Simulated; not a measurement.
The numbers below are computed, except where a source is named.
Bk II, configuration [Hg] 5f9 6p5.75 7s1 6f0.25 (fractional occupations, a model configuration).

Code: a radial shooting solver on a logarithmic mesh with Libxc functionals. Model: Dirac Kohn-Sham, BLYP, spin-unpolarised, spherical densities, finite nucleus; open shells are shared between the two j in proportion to 2j + 1; Fermi nuclear charge, rms radius 5.82 fm (estimated from 0.836 A^(1/3) + 0.57 fm).

Energy parts (Ry):
total: -64399.8907
kinetic: 81203.1441
electron-nucleus: -168328.2135
Hartree: 23784.9282
exchange-correlation: -1059.7495

Orbitals (lengths in bohr, moments of r in powers of bohr):
orbital      occ.  eigenvalue (Ry)       <r^4>   <1/r>      <r>      <r^2>  small-component weight
1s1/2           2        -9681.075   1.474e-07   135.0  0.01260  0.0002249                1.44e-01
2s1/2           2        -1845.910  0.00001942   34.58  0.05203   0.003282                3.44e-02
2p1/2           2        -1785.750  0.00001088   34.61  0.04176   0.002229                3.46e-02
2p3/2           4        -1418.457  0.00002259   24.24  0.05270   0.003387                2.86e-02
3s1/2           2        -474.1824   0.0006894   12.50   0.1358    0.02127                1.19e-02
3p1/2           2        -446.1704   0.0005771   12.43   0.1271    0.01897                1.19e-02
3p3/2           4        -360.3722   0.0009808   9.678   0.1467    0.02503                1.01e-02
3d3/2           4        -315.8962   0.0006118   9.582   0.1260    0.01865                9.99e-03
3d5/2           6        -299.0344   0.0007096   9.059   0.1317    0.02024                9.56e-03
4s1/2           2        -124.8510     0.01362   5.367   0.2937    0.09753                4.41e-03
4p1/2           2        -111.9069     0.01365   5.262   0.2909    0.09651                4.31e-03
4p3/2           4        -88.94462     0.02192   4.318   0.3288     0.1228                3.62e-03
4d3/2           4        -68.35140     0.02227   4.144   0.3234     0.1205                3.41e-03
4d5/2           6        -64.20964     0.02529   3.960   0.3344     0.1286                3.25e-03
4f5/2           6        -37.08104     0.02462   3.713   0.3190     0.1186                2.91e-03
4f7/2           8        -35.95422     0.02615   3.643   0.3243     0.1224                2.84e-03
5s1/2           2        -28.75516      0.2297   2.421   0.6019     0.4053                1.49e-03
5p1/2           2        -23.50608      0.2685   2.311   0.6218     0.4344                1.39e-03
5p3/2           4        -17.72439      0.4371   1.952   0.7022     0.5536                1.14e-03
5d3/2           4        -10.01299      0.6984   1.732   0.7742     0.6810                9.32e-04
5d5/2           6         -9.15282      0.8074   1.659   0.8022     0.7312                8.76e-04
5f5/2     3.85714         -0.93263       7.758   1.118    1.209      1.819                4.32e-04
5f7/2     5.14286         -0.82450       9.560   1.081    1.255      1.979                4.07e-04
6s1/2           2         -4.59157       5.678   1.009    1.331      1.982                3.59e-04
6p1/2     1.91667         -3.05164       9.316  0.8922    1.487      2.490                2.85e-04
6p3/2     3.83333         -2.15285       18.42  0.7355    1.754      3.473                2.03e-04
6d3/2           0         -0.61428       154.6  0.4556    2.805      9.250                7.42e-05
6d5/2           0         -0.56698       195.4  0.4276    2.976      10.41                6.49e-05
6f5/2    0.107143         -0.12376       28030  0.1063    10.97      135.6                3.28e-06
6f7/2    0.142857         -0.12348       28390  0.1060    11.02      136.7                3.43e-06
7s1/2           1         -0.76684       288.2  0.3557    3.526      13.93                4.85e-05
7p1/2           0         -0.50231       687.7  0.2866    4.345      21.26                3.15e-05
7p3/2           0         -0.41710        1221  0.2470    5.030      28.46                2.46e-05

The highest occupied level is 6f7/2 at -1.680 eV. The configuration is held as typed, so some empty levels lie below it. The electron density at the nucleus is 9.456e+06 e/bohr^3. Summed over all electrons, <r^2> = 102.5 bohr^2, which gives a Langevin (diamagnetic) susceptibility term of -81.1 x 10^-6 cm^3/mol.

Timing: the run behind this took 0.27 s of wall time on one thread (processor not recorded).
